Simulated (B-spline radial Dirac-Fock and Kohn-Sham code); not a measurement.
Lr³⁺: non-radiative channels of the 2s vacancy

System: the Lr³⁺ ion, configuration [Rn] 5f14, inside a Watson sphere of charge -3 and radius 1.8 Å (a model of the Madelung potential; inside it an electron's potential energy is raised by 24.0 eV).

The run's input, task.json:

```json
{"items": [{
  "Z": 103,
  "q": 3,
  "cfg": [[1, 0, 2], [2, 0, 2], [2, 1, 6], [3, 0, 2], [3, 1, 6], [3, 2, 10], [4, 0, 2], [4, 1, 6], [4, 2, 10], [4, 3, 14], [5, 0, 2], [5, 1, 6], [5, 2, 10], [5, 3, 14], [6, 0, 2], [6, 1, 6]],
  "A": 266,
  "rrms": 5.9465,
  "watson": [-3, 1.8],
  "do": ["binding", "quiet", "decay"],
  "holes": ["K", "L1", "L2", "L3", "M1", "M2", "M3", "M4", "M5", "N1", "N2", "N3", "N4", "N5", "N6", "N7"]
}]}
```

Launch: `python xray_run.py task.json out`

Calculated with a radial atomic solver, using independent-particle radiative and Coulomb Auger rates from relativistic LDA hole-state orbitals, with Dirac-Fock energies. Kinetic energies are configuration averages from the vacuum level; the two-hole energies are estimated from single-hole states.

```tsv
transition	kinetic energy (eV)	width (meV)	share (%)
L1-L3M2	75.19	378	2.7
L1-L2N6	249.8	192	1.4
L1-L2N7	272.5	258	1.9
L1-L2O1	429.5	101	0.7
L1-L3M3	1719.8	399	2.9
L1-L3M4	2385.8	3300	23.6
L1-L3M5	2700.3	3800	27.2
L1-L3N1	5475.5	252	1.8
L1-L3N2	5684.5	101	0.7
L1-L3N3	6142.8	109	0.8
L1-L3N4	6470.4	583	4.2
L1-L3N5	6552.7	662	4.7
L1-L3N6	6994.0	311	2.2
L1-L3N7	7016.8	361	2.6
L1-L3O4	7520.3	125	0.9
L1-L3O5	7538.8	139	1.0
L1-M1M1	14099.7	98.3	0.7
L1-M1M2	14568.5	211	1.5
L1-M1M3	16191.0	264	1.9
L1-M1M4	16861.5	184	1.3
L1-M1M5	17163.7	203	1.5
L1-M2M5	17608.4	97.6	0.7
L1-M4M5	19909.2	261	1.9
L1-M1N3	20573.0	72.4	0.5
```

Coster-Kronig rates are the weakest part of this model and often come out 1.5 to 2.5 times too large. The listed channels hold 89 % of the non-radiative rate. Summed by principal shells, of 14.0 eV in all: LLM 56.4 %, LLN 20.3 %, LMM 10.4 %, LLO 5.6 %, LMN 4.8 %, LMO 1.1 %.
